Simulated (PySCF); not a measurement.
Members of one series of related molecules.

All values: B3LYP/def2-SVPD (PySCF) at PBE0-D3(BJ)/def2-SVP geometries, gas phase, one conformer each. Core orbitals are frozen in the response; Δα² is half the sum of the squared differences of the principal polarisabilities. Atoms past krypton carry effective core potentials. The calculation is non-relativistic apart from the core potentials, for bromine too.

**Question.** Rank by polarisability anisotropy Δα, lowest first.
A. Hf(C5H4Cl)Cl3, `Cl[c-]12->[Hf+]345([Cl])([Cl])([Cl])<-[cH]([cH]->3[cH]->41)[cH]->52`
B. Hf(C5H4BH2)Cl3, `B[c-]12->[Hf+]345([Cl])([Cl])([Cl])<-[cH]([cH]->3[cH]->41)[cH]->52`
C. Hf(C5H4I)Cl3, `[Cl][Hf+]1234([Cl])([Cl])<-[cH]5[cH]->1[cH]->2[c-]->3(I)[cH]->45`
D. Hf(1,3-C5H3Me2)Cl3, `C[c]12->[Hf+]345([Cl])([Cl])([Cl])<-[cH]1[cH]->3[c-]->4(C)[cH]->52`
E. Hf(C5H4CCH)Cl3, `C#C[c-]12->[Hf+]345([Cl])([Cl])([Cl])<-[cH]([cH]->3[cH]->41)[cH]->52`
F. Hf(boratabenzene)Cl3, `[Cl][Hf+]12345([Cl])([Cl])<-[bH-]6[cH]->1[cH]->2[cH]->3[cH]->4[cH]->56`

**Answer.** F (1.39 Å³), D (3.10 Å³), A (3.47 Å³), B (3.71 Å³), C (6.89 Å³), E (7.61 Å³).

**Question.** Rank by mean static polarisability, lowest first.
A. Hf(C5H4Br)Cl3 (`[Cl][Hf+]1234([Cl])([Cl])<-[cH]5[cH]->1[cH]->2[c-]->3(Br)[cH]->45`)
B. Hf(C5H4F)Cl3 (`F[c-]12->[Hf+]345([Cl])([Cl])([Cl])<-[cH]([cH]->3[cH]->41)[cH]->52`)
C. Hf(C5H4vinyl)Cl3 (`C=C[c-]12->[Hf+]345([Cl])([Cl])([Cl])<-[cH]([cH]->3[cH]->41)[cH]->52`)
D. Hf(C5H4CN)Cl3 (`N#C[c-]12->[Hf+]345([Cl])([Cl])([Cl])<-[cH]([cH]->3[cH]->41)[cH]->52`)
E. Hf(C5H4Cl)Cl3 (`Cl[c-]12->[Hf+]345([Cl])([Cl])([Cl])<-[cH]([cH]->3[cH]->41)[cH]->52`)
F. Hf(C5H4I)Cl3 (`[Cl][Hf+]1234([Cl])([Cl])<-[cH]5[cH]->1[cH]->2[c-]->3(I)[cH]->45`)

**Answer.** B (19.42 Å³), E (21.43 Å³), D (21.84 Å³), A (22.54 Å³), C (23.47 Å³), F (24.51 Å³).

**Question.** Rank by HOMO energy, lowest first.
A. Hf(1,3-C5H3Me2)Cl3 (`C[c]12->[Hf+]345([Cl])([Cl])([Cl])<-[cH]1[cH]->3[c-]->4(C)[cH]->52`)
B. Hf(C5H4F)Cl3 (`F[c-]12->[Hf+]345([Cl])([Cl])([Cl])<-[cH]([cH]->3[cH]->41)[cH]->52`)
C. Hf(C5H4CN)Cl3 (`N#C[c-]12->[Hf+]345([Cl])([Cl])([Cl])<-[cH]([cH]->3[cH]->41)[cH]->52`)
D. Hf(C5H4vinyl)Cl3 (`C=C[c-]12->[Hf+]345([Cl])([Cl])([Cl])<-[cH]([cH]->3[cH]->41)[cH]->52`)
E. Hf(C5H4Br)Cl3 (`[Cl][Hf+]1234([Cl])([Cl])<-[cH]5[cH]->1[cH]->2[c-]->3(Br)[cH]->45`)
F. Hf(C5H4Cl)Cl3 (`Cl[c-]12->[Hf+]345([Cl])([Cl])([Cl])<-[cH]([cH]->3[cH]->41)[cH]->52`)

**Answer.** C (-8.12 eV), B (-7.75 eV), F (-7.61 eV), E (-7.49 eV), A (-7.30 eV), D (-7.06 eV).

All values together:

| SMILES | formula | μ (D) | HOMO (eV) | LUMO (eV) | α (Å³) | Δα (Å³) | electrons | α per electron (Å³) | ΔSCF removal energy (eV) |
| --- | --- | --- | --- | --- | --- | --- | --- | --- | --- |
| C#C[c-]12->[Hf+]345([Cl])([Cl])([Cl])<-[cH]([cH]->3[cH]->41)[cH]->52 | C7H5Cl3Hf | 3.85 | -7.30 | -2.28 | 23.23 | 7.61 | 170 | 0.137 | 9.03 |
| [Cl][Hf+]1234([Cl])([Cl])<-[cH]5[cH]->1[cH]->2[c-]->3(Br)[cH]->45 | C5H4BrCl3Hf | 3.95 | -7.49 | -2.16 | 22.54 | 4.81 | 192 | 0.117 | 9.24 |
| F[c-]12->[Hf+]345([Cl])([Cl])([Cl])<-[cH]([cH]->3[cH]->41)[cH]->52 | C5H4Cl3FHf | 4.09 | -7.75 | -2.18 | 19.42 | 0.53 | 166 | 0.117 | 9.57 |
| [Cl][Hf+]12345([Cl])([Cl])<-[bH-]6[cH]->1[cH]->2[cH]->3[cH]->4[cH]->56 | C5H6BCl3Hf | 3.89 | -7.57 | -2.79 | 21.60 | 1.39 | 164 | 0.132 | 9.30 |
| Cl[c-]12->[Hf+]345([Cl])([Cl])([Cl])<-[cH]([cH]->3[cH]->41)[cH]->52 | C5H4Cl4Hf | 3.99 | -7.61 | -2.18 | 21.43 | 3.47 | 174 | 0.123 | 9.38 |
| C[c]12->[Hf+]345([Cl])([Cl])([Cl])<-[cH]1[cH]->3[c-]->4(C)[cH]->52 | C7H9Cl3Hf | 4.67 | -7.30 | -1.88 | 23.10 | 3.10 | 174 | 0.133 | – |
| C=C[c-]12->[Hf+]345([Cl])([Cl])([Cl])<-[cH]([cH]->3[cH]->41)[cH]->52 | C7H7Cl3Hf | 4.11 | -7.06 | -2.23 | 23.47 | 6.48 | 172 | 0.136 | – |
| CC[c-]12->[Hf+]345([Cl])([Cl])([Cl])<-[cH]([cH]->3[cH]->41)[cH]->52 | C7H9Cl3Hf | 4.53 | -7.52 | -1.95 | 23.14 | 4.13 | 174 | 0.133 | – |
| [Cl][Hf+]1234([Cl])([Cl])<-[cH]5[cH]->1[cH]->2[c-]->3(I)[cH]->45 | C5H4Cl3HfI | 3.91 | -7.22 | -2.14 | 24.51 | 6.89 | 210 | 0.117 | 8.99 |
| N#C[c-]12->[Hf+]345([Cl])([Cl])([Cl])<-[cH]([cH]->3[cH]->41)[cH]->52 | C6H4Cl3HfN | 5.18 | -8.12 | -2.70 | 21.84 | 5.37 | 170 | 0.128 | 9.84 |
| B[c-]12->[Hf+]345([Cl])([Cl])([Cl])<-[cH]([cH]->3[cH]->41)[cH]->52 | C5H6BCl3Hf | 3.93 | -7.98 | -2.98 | 21.73 | 3.71 | 164 | 0.132 | 9.73 |

Conformers: `C#C[c-]12->[Hf+]345([Cl])([Cl])([Cl])<-[cH]([cH]->3[cH]->41)[cH]->52` (singlet state); `[Cl][Hf+]1234([Cl])([Cl])<-[cH]5[cH]->1[cH]->2[c-]->3(Br)[cH]->45` (singlet state); `F[c-]12->[Hf+]345([Cl])([Cl])([Cl])<-[cH]([cH]->3[cH]->41)[cH]->52` (singlet state); `[Cl][Hf+]12345([Cl])([Cl])<-[bH-]6[cH]->1[cH]->2[cH]->3[cH]->4[cH]->56` (singlet state); `Cl[c-]12->[Hf+]345([Cl])([Cl])([Cl])<-[cH]([cH]->3[cH]->41)[cH]->52` (singlet state); `C[c]12->[Hf+]345([Cl])([Cl])([Cl])<-[cH]1[cH]->3[c-]->4(C)[cH]->52` (singlet state); `C=C[c-]12->[Hf+]345([Cl])([Cl])([Cl])<-[cH]([cH]->3[cH]->41)[cH]->52` (singlet state); `CC[c-]12->[Hf+]345([Cl])([Cl])([Cl])<-[cH]([cH]->3[cH]->41)[cH]->52` (singlet state); `[Cl][Hf+]1234([Cl])([Cl])<-[cH]5[cH]->1[cH]->2[c-]->3(I)[cH]->45` (singlet state); `N#C[c-]12->[Hf+]345([Cl])([Cl])([Cl])<-[cH]([cH]->3[cH]->41)[cH]->52` (singlet state); `B[c-]12->[Hf+]345([Cl])([Cl])([Cl])<-[cH]([cH]->3[cH]->41)[cH]->52` (singlet state).

A dash marks a removal energy that wasn't run or isn't settled.

**Question.** By how much does the ΔSCF value exceed −ε(HOMO) over the species that have both?

**Answer.** By 1.72 to 1.82 eV, 1.76 eV on average, over 8 species.

Cost: 11 timed runs behind this (TDDFT B3LYP/def2-SVPD; inputs of 14 to 20 atoms) took 3.2 to 18 min of wall time each (median 8.9 min), on one thread of various AMD EPYC, Arm Neoverse and Intel Xeon processors. The hosts were shared with other jobs, which can slow a run.
